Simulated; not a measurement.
An input meant for VSe₂ (charge 0, quartet; scaled by 1.05).

```yaml
crystal:
  periodic: [false, false, false]
  atoms:
    - {symbol: V, position_ang: [0.302491, 0.514117, 0.626096]}
    - {symbol: Se, position_ang: [1.581288, -0.389942, -1.040977]}
    - {symbol: Se, position_ang: [-1.883769, -0.124186, 0.414881]}
basis:
  gaussian: {orbitals: cc-pVDZ, fitting: {mean_field: cc-pVTZ-jkfit}}
magnetization: {spin_polarized: true, initial_magnetization: 3}
hamiltonian: {xc: {name: PBE}, dispersion: d3bjatm}
scf: {omitted_lower_state_checks: [starts]}
output: {forces: true}
```

```sh
$ dft run in.yaml --threads 2 --pin off --events-out ev --progress --plain --max-ram 4352MiB
```

Output, abridged:

```
Functional definition: PBE
Error: [file] the basis set cc-pVTZ-JKFIT has no functions for V
```

Time and hardware: the run behind this (3 atoms in its input) lasted 0.1 s of wall time on 2 threads of AMD EPYC 7R43. The host was shared, and the program was a development build.
